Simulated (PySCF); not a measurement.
C7H9P.
Z-matrix (Å and degrees, GFN2-xTB geometry), rows numbered from 1:
```
C 
C   1  1.3287
C   2  1.4488  1  125.92
C   3  1.3586  2  122.83  1  -178.41
P   4  1.7971  3  112.11  2   175.13
C   5  1.8233  4   89.08  3     7.47
C   6  1.4914  5  122.75  4   177.70
C   6  1.3452  5  110.58  4    -6.93
H   1  1.0765  2  121.43  3   179.79
H   1  1.0763  2  122.61  3    -0.00
H   2  1.0835  1  119.51  3  -179.68
H   4  1.0773  3  124.68  2     2.28
H   5  1.3980  4   97.08  3   103.17
H   7  1.0883  6  110.64  5  -178.11
H   7  1.0899  6  110.27  5    61.65
H   7  1.0895  6  110.72  5   -57.32
H   8  1.0778  3  121.82  2     1.24
```

PySCF, density fitting, gas phase, GFN2-xTB geometry. The standard run uses grid level 2 after a coarse-grid start, the def2-universal JK fitting basis (with tight functions added where the orbital basis needs them), an energy threshold of 1e-9 Eh and DIIS. The changed runs have no coarse-grid stage.

Question: Standard PBE0/pcSseg-1: E = -612.953185 Eh, HOMO -6.311 eV, LUMO -1.290 eV, dipole 0.910 D, 14 cycles (coarse-grid cycles included). What changes at PBE0/pcSseg-1 with: start guess huckel?

Answer: E = -612.953185 Eh (0.000 mEh), HOMO -6.311 eV (0.000), LUMO -1.290 eV (0.000), dipole 0.910 D (0.000), 14 SCF cycles. The result matches the standard run within 0.02 mEh and 0.003 eV; such settings steer the iterations and don't enter the energy expression.

The cycles:
```
cycle   1  E = -610.5164351413  dE = -8.261e-01  |g| = 2.929e+00  |ddm| = 5.325e+00
cycle   2  E = -600.7881852893  dE =  9.728e+00  |g| = 5.547e+00  |ddm| = 3.363e+01
cycle   3  E = -612.3481936864  dE = -1.156e+01  |g| = 1.376e+00  |ddm| = 3.365e+01
cycle   4  E = -612.7276165400  dE = -3.794e-01  |g| = 8.977e-01  |ddm| = 3.174e+00
cycle   5  E = -612.9311176777  dE = -2.035e-01  |g| = 2.826e-01  |ddm| = 1.074e+00
cycle   6  E = -612.9505882671  dE = -1.947e-02  |g| = 9.250e-02  |ddm| = 3.640e-01
cycle   7  E = -612.9528202809  dE = -2.232e-03  |g| = 3.565e-02  |ddm| = 1.425e-01
cycle   8  E = -612.9531189528  dE = -2.987e-04  |g| = 1.572e-02  |ddm| = 4.945e-02
cycle   9  E = -612.9531801743  dE = -6.122e-05  |g| = 4.129e-03  |ddm| = 1.806e-02
cycle  10  E = -612.9531846181  dE = -4.444e-06  |g| = 1.430e-03  |ddm| = 6.556e-03
cycle  11  E = -612.9531850977  dE = -4.796e-07  |g| = 4.918e-04  |ddm| = 1.728e-03
cycle  12  E = -612.9531851571  dE = -5.940e-08  |g| = 9.219e-05  |ddm| = 5.559e-04
cycle  13  E = -612.9531851599  dE = -2.743e-09  |g| = 2.468e-05  |ddm| = 1.701e-04
cycle  14  E = -612.9531851601  dE = -1.980e-10  |g| = 1.241e-05  |ddm| = 6.381e-05
```

Run times: of two timed runs behind this (PBE0/pcSseg-1 NMR shielding; inputs of 17 atoms), the shorter needed 20 s of wall time and the longer 88 s, on one thread of AMD EPYC 9R14 (where recorded). Some hosts were shared with other jobs.
